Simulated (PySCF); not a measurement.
PySCF job for CNO, SMILES [N]=C=O (connectivity only; charge and spin as stated), charge -1, multiplicity 1, r2SCAN/def2-TZVPD. Coordinates come from a B3LYP-D3(BJ)/def2-TZVPD optimisation. The multiplicity is an assumed one; other spin states were not compared. The isomer is the one that the SMILES or the coordinates give; other isomers of the formula were not compared.

```python
import numpy as np
from pyscf import gto, scf, dft, lo
from pyscf.data import radii
from pyscf.prop.polarizability import rks as pol

mol = gto.M(
    atom='''
    N     0.00000000    0.00000000   -1.25787411
    C     0.00000000    0.00000000   -0.07175215
    O     0.00000000    0.00000000    1.15445395
    ''',
    basis='def2-TZVPD',
    charge=-1,
    spin=0,
    symmetry=True,
    symmetry_subgroup='C2v',
    max_memory=1600,
    verbose=4,
)
mf = dft.RKS(mol, xc='r2scan').density_fit(auxbasis='def2-universal-jkfit')
mf.grids.level = 4
mf.conv_tol = 1e-10
mf.max_cycle = 100
mf.kernel()
mf.analyze()

# [left out here: the lines that compute and print the populations, bond orders and multipoles]
```

It prints:

```
PySCF version 2.14.0

[INPUT] verbose = 4
[INPUT] num. atoms = 3
[INPUT] num. electrons = 22
[INPUT] charge = -1
[INPUT] spin (= nelec alpha-beta = 2S) = 0
[INPUT] symmetry True subgroup C2v
[INPUT] Mole.unit = angstrom
[INPUT] Symbol           X                Y                Z      unit          X                Y                Z       unit  Magmom
[INPUT]  1 N      0.000000000000   0.000000000000  -1.257874110000 AA    0.000000000000   0.000000000000  -2.377037567081 Bohr   0.0
[INPUT]  2 C      0.000000000000   0.000000000000  -0.071752150000 AA    0.000000000000   0.000000000000  -0.135591912349 Bohr   0.0
[INPUT]  3 O      0.000000000000   0.000000000000   1.154453950000 AA    0.000000000000   0.000000000000   2.181601788922 Bohr   0.0

nuclear repulsion = 51.7369860746404
point group symmetry = Coov, use subgroup C2v
symmetry origin: [ 0.00000000e+00  0.00000000e+00 -6.29908705e-09]
symmetry axis x: [1. 0. 0.]
symmetry axis y: [0. 1. 0.]
symmetry axis z: [0. 0. 1.]
num. orbitals of irrep A1 = 52
num. orbitals of irrep A2 = 12
num. orbitals of irrep B1 = 25
num. orbitals of irrep B2 = 25
number of shells = 40
number of NR pGTOs = 159
number of NR cGTOs = 114
basis = def2-TZVPD
ecp = {}


[settings echo left out]
init E= -168.362454583985
HOMO (B2) = -0.331554802945405  LUMO (A1) = -0.00343471332055145  gap/eV = 8.92860
cycle= 1 E= -167.976174375416  delta_E= 0.386  |g|= 0.822  |ddm|= 1.72
HOMO (B2) = 0.147153747476958  LUMO (A1) = 0.188706668226729  gap/eV = 1.13071
cycle= 2 E= -167.673657403153  delta_E= 0.303  |g|= 1.51  |ddm|= 4.02
HOMO (B2) = 0.0221636265877722  LUMO (A1) = 0.172591799521342  gap/eV = 4.09336
cycle= 3 E= -168.10345171154  delta_E= -0.43  |g|= 0.223  |ddm|=  2.5
HOMO (B2) = 0.00336080845286363  LUMO (A1) = 0.172281456462564  gap/eV = 4.59656
cycle= 4 E= -168.11008372035  delta_E= -0.00663  |g|= 0.138  |ddm|= 0.527
HOMO (B1) = 0.00162154891661026  LUMO (A1) = 0.170782488835979  gap/eV = 4.60310
[...]
Two-electron Energy =                  117.327539864837121
Two-electron Coulomb Energy =          138.356540991936527
DFT Exchange-Correlation Energy =      -21.029001127099406
HOMO-LUMO gap [eV] =                     4.560485896387648
Wave-function symmetry = A1
occupancy for each irrep:     A1   A2   B1   B2
                               7    0    2    2
**** MO energy ****
MO #1 (A1 #1), energy= -18.723991198054 occ= 2
MO #2 (A1 #2), energy= -13.883085759808 occ= 2
MO #3 (A1 #3), energy= -9.86297235943466 occ= 2
MO #4 (A1 #4), energy= -0.772624668093489 occ= 2
MO #5 (A1 #5), energy= -0.593755984007188 occ= 2
MO #6 (A1 #6), energy= -0.218624136652039 occ= 2
MO #7 (B1 #1), energy= -0.146386992398783 occ= 2
MO #8 (B2 #1), energy= -0.146386992398782 occ= 2
MO #9 (A1 #7), energy= -0.0902560360198805 occ= 2
MO #10 (B1 #2), energy= 0.0040387889259014 occ= 2
MO #11 (B2 #2), energy= 0.00403878892590187 occ= 2
MO #12 (A1 #8), energy= 0.171633555801641 occ= 0
MO #13 (A1 #9), energy= 0.227616690805856 occ= 0
MO #14 (B1 #3), energy= 0.231679794589665 occ= 0
MO #15 (B2 #3), energy= 0.231679794589664 occ= 0
MO #16 (A1 #10), energy= 0.296288504284504 occ= 0
MO #17 (B1 #4), energy= 0.310434156054719 occ= 0
MO #18 (B2 #4), energy= 0.310434156054719 occ= 0
MO #19 (A1 #11), energy= 0.32340620411426 occ= 0
MO #20 (A1 #12), energy= 0.394345207076643 occ= 0
MO #21 (A2 #1), energy= 0.394345370390336 occ= 0
MO #22 (B1 #5), energy= 0.39730750400094 occ= 0
MO #23 (B2 #5), energy= 0.397307504000942 occ= 0
MO #24 (A1 #13), energy= 0.433001842698157 occ= 0
MO #25 (B1 #6), energy= 0.524056884592991 occ= 0
MO #26 (B2 #6), energy= 0.524056884593007 occ= 0
MO #27 (A1 #14), energy= 0.526921547434657 occ= 0
MO #28 (A1 #15), energy= 0.540175975031655 occ= 0
MO #29 (A1 #16), energy= 0.609198670472868 occ= 0
MO #30 (A2 #2), energy= 0.609198722138787 occ= 0
MO #31 (A1 #17), energy= 0.65468383490369 occ= 0
MO #32 (B1 #7), energy= 0.669631186889416 occ= 0
MO #33 (B2 #7), energy= 0.669631186889415 occ= 0
MO #34 (A1 #18), energy= 0.71350716821696 occ= 0
MO #35 (A1 #19), energy= 0.737741710900462 occ= 0
MO #36 (A2 #3), energy= 0.737741738076224 occ= 0
MO #37 (B1 #8), energy= 0.743367245791024 occ= 0
MO #38 (B2 #8), energy= 0.743367245791021 occ= 0
MO #39 (A1 #20), energy= 0.869527257859211 occ= 0
MO #40 (A1 #21), energy= 0.922845672028853 occ= 0
MO #41 (B1 #9), energy= 0.940949679311223 occ= 0
MO #42 (B2 #9), energy= 0.940949679311234 occ= 0
MO #43 (A1 #22), energy= 1.04418726811872 occ= 0
MO #44 (A1 #23), energy= 1.07676905479357 occ= 0
MO #45 (A1 #24), energy= 1.08730486058858 occ= 0
MO #46 (A2 #4), energy= 1.08730517015406 occ= 0
MO #47 (B1 #10), energy= 1.1137447659884 occ= 0
MO #48 (B2 #10), energy= 1.11374476598843 occ= 0
MO #49 (A1 #25), energy= 1.24772016160551 occ= 0
MO #50 (A1 #26), energy= 1.3627388740885 occ= 0
MO #51 (B1 #11), energy= 1.38158633671636 occ= 0
MO #52 (B2 #11), energy= 1.38158633671636 occ= 0
MO #53 (A1 #27), energy= 1.62795201946292 occ= 0
MO #54 (A2 #5), energy= 1.62795202337677 occ= 0
MO #55 (B1 #12), energy= 1.88028043709888 occ= 0
MO #56 (B2 #12), energy= 1.88028043709885 occ= 0
MO #57 (A1 #28), energy= 1.88062264088379 occ= 0
MO #58 (B1 #13), energy= 1.93260378992907 occ= 0
MO #59 (B2 #13), energy= 1.93260378992907 occ= 0
MO #60 (A1 #29), energy= 2.02488909311434 occ= 0
MO #61 (A2 #6), energy= 2.02488927950959 occ= 0
MO #62 (A1 #30), energy= 2.06414355543065 occ= 0
MO #63 (A1 #31), energy= 2.22370063814633 occ= 0
MO #64 (A1 #32), energy= 2.47692877245777 occ= 0
MO #65 (B1 #14), energy= 2.48289479526674 occ= 0
MO #66 (B2 #14), energy= 2.48289479526674 occ= 0
MO #67 (A1 #33), energy= 2.70711422819246 occ= 0
MO #68 (A1 #34), energy= 2.8120636225653 occ= 0
MO #69 (B1 #15), energy= 2.85508119522899 occ= 0
MO #70 (B2 #15), energy= 2.85508119522902 occ= 0
MO #71 (B1 #16), energy= 2.95308378749158 occ= 0
MO #72 (B2 #16), energy= 2.95308378749159 occ= 0
MO #73 (A1 #35), energy= 3.17332307518235 occ= 0
MO #74 (A2 #7), energy= 3.17332410471814 occ= 0
MO #75 (B1 #17), energy= 3.20564124600285 occ= 0
MO #76 (B2 #17), energy= 3.20564124600285 occ= 0
MO #77 (A1 #36), energy= 3.35663603375796 occ= 0
MO #78 (A2 #8), energy= 3.35663884237837 occ= 0
MO #79 (B1 #18), energy= 3.43736950748612 occ= 0
MO #80 (B2 #18), energy= 3.43736950748612 occ= 0
MO #81 (A1 #37), energy= 3.53070553470331 occ= 0
MO #82 (A1 #38), energy= 3.74220739799471 occ= 0
MO #83 (A1 #39), energy= 3.87509945017885 occ= 0
MO #84 (B1 #19), energy= 3.98046299458793 occ= 0
MO #85 (B2 #19), energy= 3.98046299458792 occ= 0
MO #86 (B1 #20), energy= 4.31575143708959 occ= 0
MO #87 (B2 #20), energy= 4.31575143708958 occ= 0
MO #88 (A2 #9), energy= 4.77733963050738 occ= 0
MO #89 (A1 #40), energy= 4.77734033809716 occ= 0
MO #90 (A1 #41), energy= 4.86297349876259 occ= 0
MO #91 (A2 #10), energy= 5.05638063749695 occ= 0
MO #92 (A1 #42), energy= 5.0563825311832 occ= 0
MO #93 (A1 #43), energy= 5.18486925912063 occ= 0
MO #94 (B1 #21), energy= 5.38808974976076 occ= 0
MO #95 (B2 #21), energy= 5.38808974976077 occ= 0
MO #96 (B1 #22), energy= 5.47483583624614 occ= 0
MO #97 (B2 #22), energy= 5.47483583624614 occ= 0
MO #98 (B1 #23), energy= 5.82031490229911 occ= 0
MO #99 (B2 #23), energy= 5.82031490229911 occ= 0
MO #100 (A1 #44), energy= 5.85153974819309 occ= 0
MO #101 (A1 #45), energy= 5.94365161070498 occ= 0
MO #102 (A2 #11), energy= 5.94365261939552 occ= 0
MO #103 (A1 #46), energy= 6.14022042017786 occ= 0
MO #104 (A1 #47), energy= 6.76620101628286 occ= 0
MO #105 (A2 #12), energy= 6.76620397036979 occ= 0
MO #106 (B1 #24), energy= 6.90811286105323 occ= 0
MO #107 (B2 #24), energy= 6.90811286105321 occ= 0
MO #108 (B1 #25), energy= 7.26617004183669 occ= 0
MO #109 (B2 #25), energy= 7.26617004183667 occ= 0
MO #110 (A1 #48), energy= 7.47128628040087 occ= 0
MO #111 (A1 #49), energy= 7.73431834171152 occ= 0
MO #112 (A1 #50), energy= 24.0112078406927 occ= 0
MO #113 (A1 #51), energy= 32.6354556909644 occ= 0
MO #114 (A1 #52), energy= 44.4894287233969 occ= 0
 ** Mulliken pop on meta-lowdin orthogonal AOs  **
 ** Mulliken pop  **
pop of  0 N 1s            1.99992
pop of  0 N 2s            1.57722
pop of  0 N 3s            0.02204
pop of  0 N 4s            0.00193
pop of  0 N 5s            0.00088
pop of  0 N 6s            0.00021
pop of  0 N 2px           1.30073
pop of  0 N 2py           1.30073
pop of  0 N 2pz           1.40486
pop of  0 N 3px           0.00581
pop of  0 N 3py           0.00581
pop of  0 N 3pz           0.00377
pop of  0 N 4px           0.00028
pop of  0 N 4py           0.00028
pop of  0 N 4pz           0.00267
pop of  0 N 3dxy          0.00000
pop of  0 N 3dyz          0.00231
pop of  0 N 3dz^2         0.00862
pop of  0 N 3dxz          0.00231
pop of  0 N 3dx2-y2       0.00000
pop of  0 N 4dxy          0.00000
pop of  0 N 4dyz          0.00031
pop of  0 N 4dz^2         0.00059
pop of  0 N 4dxz          0.00031
pop of  0 N 4dx2-y2       0.00000
pop of  0 N 5dxy          0.00000
pop of  0 N 5dyz          0.00143
pop of  0 N 5dz^2         0.00053
pop of  0 N 5dxz          0.00143
pop of  0 N 5dx2-y2       0.00000
pop of  0 N 4f-3          0.00000
pop of  0 N 4f-2          0.00000
pop of  0 N 4f-1          0.00022
pop of  0 N 4f+0          0.00095
pop of  0 N 4f+1          0.00022
pop of  0 N 4f+2          0.00000
pop of  0 N 4f+3          0.00000
pop of  1 C 1s            1.99991
pop of  1 C 2s            0.84324
pop of  1 C 3s            0.01336
pop of  1 C 4s            0.00148
pop of  1 C 5s            0.00053
pop of  1 C 6s            0.00010
pop of  1 C 2px           0.95190
pop of  1 C 2py           0.95190
pop of  1 C 2pz           0.90362
pop of  1 C 3px           0.00152
pop of  1 C 3py           0.00152
pop of  1 C 3pz           0.02325
pop of  1 C 4px           0.00045
pop of  1 C 4py           0.00045
pop of  1 C 4pz           0.00147
pop of  1 C 3dxy          0.00000
pop of  1 C 3dyz          0.01023
pop of  1 C 3dz^2         0.00212
pop of  1 C 3dxz          0.01023
pop of  1 C 3dx2-y2       0.00000
pop of  1 C 4dxy          0.00000
pop of  1 C 4dyz          0.00112
pop of  1 C 4dz^2         0.00034
pop of  1 C 4dxz          0.00112
pop of  1 C 4dx2-y2       0.00000
pop of  1 C 5dxy          0.00000
pop of  1 C 5dyz          0.00460
pop of  1 C 5dz^2         0.00188
pop of  1 C 5dxz          0.00460
pop of  1 C 5dx2-y2       0.00000
pop of  1 C 4f-3          0.00000
pop of  1 C 4f-2          0.00000
pop of  1 C 4f-1          0.00116
pop of  1 C 4f+0          0.00451
pop of  1 C 4f+1          0.00116
pop of  1 C 4f+2          0.00000
pop of  1 C 4f+3          0.00000
pop of  2 O 1s            1.99995
pop of  2 O 2s            1.69323
pop of  2 O 3s            0.01188
pop of  2 O 4s            0.00102
pop of  2 O 5s            0.00069
pop of  2 O 6s            0.00050
pop of  2 O 2px           1.70941
pop of  2 O 2py           1.70941
pop of  2 O 2pz           1.45497
pop of  2 O 3px           0.00303
pop of  2 O 3py           0.00303
pop of  2 O 3pz           0.00235
pop of  2 O 4px           0.00096
pop of  2 O 4py           0.00096
pop of  2 O 4pz           0.00248
pop of  2 O 5px           0.00058
pop of  2 O 5py           0.00058
pop of  2 O 5pz           0.00145
pop of  2 O 3dxy          0.00000
pop of  2 O 3dyz          0.00193
pop of  2 O 3dz^2         0.00885
pop of  2 O 3dxz          0.00193
pop of  2 O 3dx2-y2       0.00000
pop of  2 O 4dxy          0.00000
pop of  2 O 4dyz          0.00010
pop of  2 O 4dz^2         0.00153
pop of  2 O 4dxz          0.00010
pop of  2 O 4dx2-y2       0.00000
pop of  2 O 5dxy          0.00000
pop of  2 O 5dyz          0.00171
pop of  2 O 5dz^2         0.00036
pop of  2 O 5dxz          0.00171
pop of  2 O 5dx2-y2       0.00000
pop of  2 O 4f-3          0.00000
pop of  2 O 4f-2          0.00000
pop of  2 O 4f-1          0.00020
pop of  2 O 4f+0          0.00071
pop of  2 O 4f+1          0.00020
pop of  2 O 4f+2          0.00000
pop of  2 O 4f+3          0.00000
 [note: PySCF takes these on meta-Lowdin orbitals]
 ** Mulliken atomic charges  **
charge of    0N =     -0.64637
charge of    1C =      0.26222
charge of    2O =     -0.61584

WARN: System has nonzero charge -1; the dipole moment is origin-dependent.
Location of origin: [0. 0. 0.]

Dipole moment(X, Y, Z, Debye):  0.00000,  0.00000,  1.68815
Mulliken charges [-0.5677  0.2718 -0.7041] spin [0. 0. 0.]
lowdin charges [-0.0801 -0.7684 -0.1515] spin [0. 0. 0.]
meta_lowdin charges [-0.6464  0.2622 -0.6158] spin [0. 0. 0.]
IAO charges [-0.6924  0.3171 -0.6247] spin [0. 0. 0.]
bond order N1-C2: Mayer 2.038, Wiberg (Lowdin) 3.287
bond order N1-O3: Mayer 0.336, Wiberg (Lowdin) 0.662
bond order C2-O3: Mayer 1.504, Wiberg (Lowdin) 2.953
dipole / D [0.     0.     1.6881] traceless quadrupole (Buckingham) / D A [[  5.7015   0.       0.    ]
 [  0.       5.7015   0.    ]
 [  0.       0.     -11.403 ]]
ESP charges [-0.939   0.6237 -0.6847]
Isotropic polarizability 29.839122441
Polarizability anisotropy 18.7712757926
```

The run converged.
